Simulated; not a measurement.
The numbers below are computed, except where a source is named.
Species: Hs IV. Configuration: [Rn] 5f14 6d4 7s1. Level of theory: non-relativistic Kohn-Sham, PBEsol, spin-polarised, spherical densities, point nucleus; open shells are filled with parallel spins first (spin-orbit coupling, left out, can overturn this in heavy ions); relativity is left out, which matters for an element this heavy (a radial shooting solver on a logarithmic mesh with Libxc functionals).

Unscreened Slater integrals over Kohn-Sham orbitals (eV). They are taken over the spin-up orbitals.

| integral | value |
|---|---|
| F0(7s,7s) | 8.6923 |
| F0(7s,6d) | 10.127 |
| G2(7s,6d) | 1.9817 |
| F0(7s,6p) | 10.547 |
| G1(7s,6p) | 0.83550 |
| F0(7s,5f) | 11.196 |
| G3(7s,5f) | 0.44236 |
| F0(6d,6d) | 14.018 |
| F2(6d,6d) | 7.6006 |
| F4(6d,6d) | 5.1388 |
| F0(6d,6p) | 15.509 |
| F2(6d,6p) | 8.0842 |
| G1(6d,6p) | 9.7580 |
| G3(6d,6p) | 6.1536 |
| F0(6d,5f) | 17.401 |
| F2(6d,5f) | 5.1503 |
| F4(6d,5f) | 2.5475 |
| G1(6d,5f) | 1.6815 |
| G3(6d,5f) | 1.5466 |
| G5(6d,5f) | 1.2566 |
| F0(6p,6p) | 17.789 |
| F2(6p,6p) | 9.8156 |
| F0(6p,5f) | 21.224 |
| F2(6p,5f) | 7.8672 |
| G2(6p,5f) | 3.2073 |
| G4(6p,5f) | 2.6492 |
| F0(5f,5f) | 32.199 |
| F2(5f,5f) | 16.418 |
| F4(5f,5f) | 10.936 |
| F6(5f,5f) | 8.1231 |

Derived for the open shells (J is the average intra-shell exchange parameter used in DFT+U). 6d: Racah B = F2/49 - 5 F4/441 = 0.09685 eV, C = 35 F4/441 = 0.4078 eV, C/B = 4.21, F4/F2 = 0.676, J = (F2 + F4)/14 = 0.9100 eV.

The run behind this took 0.29 s (wall time) on one thread of Arm Neoverse V2. The host was shared with other jobs.
